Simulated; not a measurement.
Reactions of `C=C([SiH3])OC`.

Gas-phase electronic energies from the program, PBE0-D4/def2-TZVP geometries. CCSD(T)/CBS is the MP2 limit (def2-TZVPP, def2-QZVPP) plus CCSD(T) − MP2 in def2-TZVPP, frozen cores. This one scheme is used for every species. DFT in def2-TZVPP. Each species was taken in one conformer, which may not be the lowest.

```json
{"reaction": "`C=C([SiH3])OC` → `CC(C)[Si]O`", "ωB97X-V (eV)": "-1.39", "PBE0-D4 (eV)": "-1.47", "CCSD(T)/CBS(def2) (eV)": "-1.52"}
{"reaction": "`C=C([SiH3])OC` + `C=NCS` → `C=NCS[SiH3]` + `C=COC`", "ωB97X-V (eV)": "-0.67", "PBE0-D4 (eV)": "-0.71", "CCSD(T)/CBS(def2) (eV)": "-0.67"}
{"reaction": "`C=C([SiH3])OC` + H₂ → `C=COC` + SiH₄", "ωB97X-V (eV)": "-0.32", "PBE0-D4 (eV)": "-0.30", "CCSD(T)/CBS(def2) (eV)": "-0.27"}
{"reaction": "`C=C([SiH3])OC` → `OC1([SiH3])CC1`", "ωB97X-V (eV)": "-0.05", "PBE0-D4 (eV)": "-0.07", "CCSD(T)/CBS(def2) (eV)": "0.06"}
{"reaction": "`C=C([SiH3])OC` + `C=NC[SiH3]` → `C=NC[SiH2]C` + `C=C(O)[SiH3]`", "ωB97X-V (eV)": "-0.74", "PBE0-D4 (eV)": "-0.81", "CCSD(T)/CBS(def2) (eV)": "-0.80"}
{"reaction": "`C=C([SiH3])OC` → `CC1(O)C[SiH2]1`", "ωB97X-V (eV)": "0.11", "PBE0-D4 (eV)": "0.00", "CCSD(T)/CBS(def2) (eV)": "0.12"}
{"reaction": "`C=C([SiH3])OC` + `CC(N)N` → `CC(N)N[SiH3]` + `C=COC`", "ωB97X-V (eV)": "-0.55", "PBE0-D4 (eV)": "-0.52", "CCSD(T)/CBS(def2) (eV)": "-0.53"}
{"reaction": "`C=C([SiH3])OC` → `C1C[SiH2]CO1`", "ωB97X-V (eV)": "-0.83", "PBE0-D4 (eV)": "-0.86", "CCSD(T)/CBS(def2) (eV)": "-0.74"}
{"reaction": "`C=C([SiH3])OC` + `[NH2][Al]([OH])[SH]` → `[NH2][Al]([SH])[O][SiH3]` + `C=COC`", "ωB97X-V (eV)": "-1.23", "PBE0-D4 (eV)": "-1.17", "CCSD(T)/CBS(def2) (eV)": "-1.23"}
{"reaction": "`C=C([SiH3])OC` → `C=COC` + `[SiH2]`", "ωB97X-V (eV)": "2.47", "PBE0-D4 (eV)": "2.48", "CCSD(T)/CBS(def2) (eV)": "2.38"}
```

Largest T1 diagnostic: 0.014, for `[SiH2]`.

Wall-clock times of runs on species here (2 to 15 atoms): CCSD(T)/def2-QZVPP single point (3 runs), 0.15 to 12 s each on 2 threads; wB97X-V/def2-TZVPP single point (18 runs), 0.15 to 11 s each on 2 to 4 threads; MP2/def2-QZVPP single point (15 runs), 6.5 to 43 s each on 2 to 4 threads; CCSD(T)/def2-TZVPP single point (18 runs), 0.1 s to 18 min each on 2 to 4 threads. They ran on various AMD EPYC, Arm Neoverse and Intel Xeon processors (where recorded). Some hosts were shared with other jobs. The program was a development build.
